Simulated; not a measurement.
Consider the formal hydrolysis of the Al–O bond: `[CH3][Al-]1([CH3])[O]C=CC=[O+]1` + H₂O → `[CH3][Al]([CH3])[OH]` + `O=C/C=C\O`.

Gas-phase electronic energies from the program, PBE0-D4/def2-TZVP geometries. CBS: MP2 limit from def2 TZ/QZ plus the TZ coupled-cluster correction, frozen cores. This one scheme is used for every species. DFT in def2-TZVPP. One conformer a species, not always the lowest.

```csv
level,ΔE (kJ/mol),difference from CCSD(T)/CBS
PBE0-D4,114.9,-2.4
r2SCAN0-D4,122.3,5.0
CAM-B3LYP-D4,115.5,-1.8
ωB97M-V,115.0,-2.3
PBE-QIDH,116.5,-0.8
r2SCAN0,118.5,1.2
MP2/def2-SVP,114.7,-2.6
MP2/def2-TZVPP,113.1,-4.2
SCS-MP2/def2-TZVPP,113.3,-4.0
CCSD/def2-TZVPP,117.7,0.4
CCSD(T)/CBS,117.3,0
```

Largest T1 diagnostic among the species: 0.018.

The D4 term adds +15.0 kJ/mol with B3LYP and +8.9 kJ/mol with PBE0; it sums over pairs of atoms, weighted by their polarisabilities, and B3LYP, whose exchange is more repulsive, gets the larger term. From r2SCAN to r2SCAN0 (25 % exact exchange), in def2-TZVPP and without D4, ΔE moves by +7.3 kJ/mol. In def2-TZVPP, CCSD(T) changes the Hartree–Fock value by −16.7 kJ/mol (the triples alone add −2.4 kJ/mol) and MP2 changes it by −19.0 kJ/mol.

B3LYP here is the variant with VWN-RPA as its local correlation; programs differ in this.

CCSD(T)/CBS has its own doubt, a few kJ/mol and more with outer-core shells, so smaller differences from it don't rank the levels.

Wall-clock times of runs on species here (3 to 17 atoms): PBE0-D4/def2-TZVPP single point (4 runs), 0.2 to 6.5 s each on 2 to 4 threads, plus one NVIDIA H100 GPU for one of the runs; PBE0-D4/def2-TZVP vibrational analysis (3 runs), 0.8 s to 4.7 min each on 2 threads. The processor was AMD EPYC 7R13 (where recorded). Some hosts and some GPUs were shared, and the program was a development build.
